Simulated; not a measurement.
Someone meant to run BLYP/def2-SVP on O$_{4}$Os, charge +1, doublet, at a GFN2-xTB geometry (such geometries of metal compounds can be far from the true shape) (the multiplicity is a formal guess) (core potentials on Os).

The input:
Input:
```yaml
crystal:
  periodic: [false, false, false]
  atoms:
    - {symbol: Os, position_ang: [-0.00000000, 0.00000000, 0.00000000]}
    - {symbol: O, position_ang: [1.11321577, 0.65860650, -0.97578716]}
    - {symbol: O, position_ang: [0.73878417, -0.82068684, 1.18568272]}
    - {symbol: O, position_ang: [-0.93664588, -1.00978647, -0.85334532]}
    - {symbol: O, position_ang: [-0.91535405, 1.17186681, 0.64344976]}
basis:
  gaussian:
    orbitals: def2-SVP
hamiltonian:
  xc: blyp
total_charge: 1
```

The log (banner, timings and long lists left out):

```
Functional definition: BLYP
869 factors; their error is unknown
mean field evaluation 1: about -10607.3716 eV, gradient 1.3e2 eV
mean field evaluation 2: about -10394.4363 eV, gradient 3.2e2 eV
mean field evaluation 4: about -10626.2344 eV, gradient 7.0e1 eV
mean field evaluation 8: about -10635.0023 eV, gradient 2.1e1 eV
mean field evaluation 16: about -10635.9581 eV, gradient 1.3e-3 eV
mean field evaluation 32: about -10521.9490 eV, gradient 1.0e3 eV
mean field evaluation 64: about -10635.7581 eV, gradient 6.1e0 eV
mean field evaluation 96: about -10635.6886 eV, gradient 3.8e-1 eV
mean field evaluation 128: about -10635.6836 eV, gradient 1.1e1 eV
mean field evaluation 160: about -10635.9499 eV, gradient 1.4e-1 eV
mean field -10635.95814432 eV, -390.8642524926 hartree, gradient 2.2e-6 eV, S^2 0.750000; 10 other end points of the search recorded, 0 dependent functions left out
reference -10635.95845175 eV, -390.8642637903 hartree; 24, 23 occupied and 64, 65 virtual orbitals, 869 factors
Total energy: -10635.95845175 eV, -390.8642637903 hartree
```

Q: Diagnose this run.

A: The magnetization block was left out for an open shell. The run ends without an error, but with the result of another method (restricted open-shell): -390.86426 Eh against -390.86543 Eh for the correct input (0.73 kcal/mol). Signs: <S^2> 0.75 in place of 0.76. Mend: spin_polarized with the unpaired electrons.
```diff
 total_charge: 1
+magnetization: {spin_polarized: true, initial_magnetization: 1}
```
